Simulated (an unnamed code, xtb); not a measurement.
Relative energy of two isomers of C3H8Cl2Si2

Structure I: `Cl[C@@H]1CC[SiH2][Si@H]1Cl`, a singlet. Structure II: `ClC[Si]1(Cl)C[SiH2]C1`, a singlet. Both are isolated molecules in the gas phase, relaxed with PBE-D3(BJ)/def2-SVP; each stands in its lowest conformer found.

I (Å):

```xyz
15

C    -0.8749    1.2704   -1.1326
C     0.5855    1.0288   -1.5258
C     1.1973   -0.2160   -0.8426
Cl   -1.9047   -0.1847   -1.5675
Cl   -0.2296    3.1672    1.4242
Si    0.6721   -0.3258    1.0072
Si   -0.9921    1.3141    0.7815
H    -1.3153    2.1405   -1.6564
H     1.1403    1.9455   -1.2224
H     0.6787    0.9537   -2.6307
H     2.3007   -0.2199   -0.9475
H     0.8195   -1.1321   -1.3410
H     0.2127   -1.7044    1.3920
H     1.7571    0.1165    1.9504
H    -2.3988    1.1872    1.2780
```

II (Å):

```yaml
atoms:
  - { symbol: C, position_ang: [-2.5714, -0.2079, 0.4383] }
  - { symbol: C, position_ang: [0.5700, -0.6338, 0.3700] }
  - { symbol: C, position_ang: [-0.4141, 1.2793, -1.3475] }
  - { symbol: Cl, position_ang: [-2.6310, -1.4355, -0.8949] }
  - { symbol: Cl, position_ang: [-0.8070, 2.0278, 1.9174] }
  - { symbol: Si, position_ang: [-0.8609, 0.6111, 0.3704] }
  - { symbol: Si, position_ang: [0.8715, -0.1462, -1.4658] }
  - { symbol: H, position_ang: [-3.3923, 0.5181, 0.2756] }
  - { symbol: H, position_ang: [-2.7491, -0.7321, 1.3980] }
  - { symbol: H, position_ang: [0.2976, -1.6869, 0.5771] }
  - { symbol: H, position_ang: [1.4052, -0.3397, 1.0374] }
  - { symbol: H, position_ang: [2.2741, 0.3261, -1.7435] }
  - { symbol: H, position_ang: [0.4943, -1.2199, -2.4456] }
  - { symbol: H, position_ang: [0.0560, 2.2831, -1.3172] }
  - { symbol: H, position_ang: [-1.2326, 1.2876, -2.0934] }
```

Which of the two would you expect CCSD(T)/def2-SVP + ΔMP2/def2-TZVPP electronic energies to favour?

Structure II; the calculation gives E(II) − E(I) = −11.9 kcal/mol.

The same difference at several levels:

```tsv
level	geometry	E(II) − E(I) (kcal/mol)	departure from the last row (kcal/mol)	job, with rough time for the two
GFN2-xTB	GFN2-xTB	+22.0	+33.9	optimisation
HF/STO-3G	GFN2-xTB	+2.1	+14.0	single point, 0.52 s
r2SCAN-D4/def2-SVP	GFN2-xTB	−7.7	+4.1	single point, 5.4 s
PBE-D3(BJ)/def2-SVP	PBE-D3(BJ)/def2-SVP	−5.9	+5.9	optimisation, 40 s
HF/def2-SVP	PBE-D3(BJ)/def2-SVP	−9.0	+2.9	part of the CCSD(T) run
MP2/def2-SVP	PBE-D3(BJ)/def2-SVP	−7.2	+4.7	part of the CCSD(T) run
CCSD(T)/def2-SVP	PBE-D3(BJ)/def2-SVP	−5.2	+6.6	single point
CCSD(T)/def2-SVP + ΔMP2/def2-TZVPP	PBE-D3(BJ)/def2-SVP	−11.9		single point, 1.8 min
```

As drawn, II has 3 C–Si, 1 C–H in place of 2 C–C, 1 Si–Si, 1 Si–H. Structure I has a 5-membered ring, II a 4-membered ring.

GFN2-xTB, HF/STO-3G put the two in the other order. The largest departure from CCSD(T)/def2-SVP + ΔMP2/def2-TZVPP is that of GFN2-xTB, 33.9 kcal/mol. The last row adds to CCSD(T) the change of the MP2 difference between the two basis sets, here −6.6 kcal/mol, a large step that makes the value less sure.

With thermal terms from frequencies at re-optimised GFN2-xTB minima (ideal gas, soft modes damped towards free rotors, one conformer each, 298.15 K, 1 atm): on the last row, ΔE + ΔZPE = −12.2, ΔH = −11.7, ΔG = −13.0 kcal/mol.

The correlated steps freeze 23 core orbitals. Mirror images aren't counted in ΔG. Programs: unnamed code, xtb 6.7.1; the last row on 4 threads of Arm Neoverse V1 on a shared host.

Wall times with 15 atoms in the input: unnamed code (10 runs), 0.26 to 35 s each. They ran on 4 threads of Arm Neoverse V1. The machines were shared with other jobs. The unnamed code was a development build.
